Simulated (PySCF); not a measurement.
A side-by-side comparison of computed properties.

First species: C8H9F3.
InChI=1S/C8H9F3/c1-3-6-4-5(2)7(6)8(9,10)11/h3,6-7H,1-2,4H2/t6-,7+/m1/s1

Second species: Cu(THT)(NH2), C4H10CuNS (singlet state).
SMILES: `[NH2][Cu]<-[S]1CCCC1`

Levels: CAM-B3LYP/def2-SVPD for HOMO energy, LUMO energy, HOMO–LUMO gap and static isotropic polarisability; TDDFT CAM-B3LYP/def2-SVPD for lowest singlet excitation; TDA CAM-B3LYP/def2-SVPD for lowest triplet excitation (Tamm–Dancoff). Geometries: PBE0-D3(BJ)/def2-SVP. Each structure is a single optimised conformer of the isolated species, non-relativistic unless stated; the electronic structure was computed with PySCF and density fitting.

Dipoles, sizes and rotational constants follow the conformer. The torsions of the flexible species, by atom-mapped SMILES:
- `[CH2:1]=[CH:2][C@@H:3]1[CH2:4][C:5](=[CH2:6])[C@@H:7]1[C:8]([F:9])([F:10])[F:11]`: C1–C2–C3–C4 -125°, C5–C7–C8–F9 -172°

```csv
property,column X,column Y
HOMO energy,-6.51 eV,-8.98 eV
LUMO energy,0.44 eV,0.69 eV
HOMO–LUMO gap,6.95 eV,9.67 eV
lowest singlet excitation,4.19 eV,6.86 eV
lowest triplet excitation (Tamm–Dancoff),3.84 eV,4.19 eV
static isotropic polarisability,98.4 au,97.1 au
```

(1) Which column belongs to which species?

(2) How does each property change from the first species to the second?

Results:

(1) Column X is the second species and column Y the first. The first has 20 atoms and 84 electrons, the second 17 and 86.

(2) HOMO energy +2.47 eV; LUMO energy -0.25 eV; HOMO–LUMO gap -2.72 eV; lowest singlet excitation -2.67 eV; lowest triplet excitation (Tamm–Dancoff) -0.35 eV; static isotropic polarisability +1.3 au.

On the first: The principal polarisabilities are 76.8, 85.5 and 128.8 au; their mean is the isotropic value. S1 lies 2.81 eV below the HOMO–LUMO gap.

On the second: The polarisability is 14.58 Å³ as a volume (1 au = 0.148185 Å³), or 1.14 au for each of the 86 electrons. The 15 singlets span 4.19 to 5.94 eV, and their oscillator strengths add up to 0.25.

Cost: of two timed runs behind this (TDDFT CAM-B3LYP/def2-SVPD; inputs of 17 to 20 atoms), the shorter took 43 s of wall time and the longer 2.1 min, on 1 to 2 threads of AMD EPYC 9R45 or Arm Neoverse V1. The hosts were shared with other jobs.
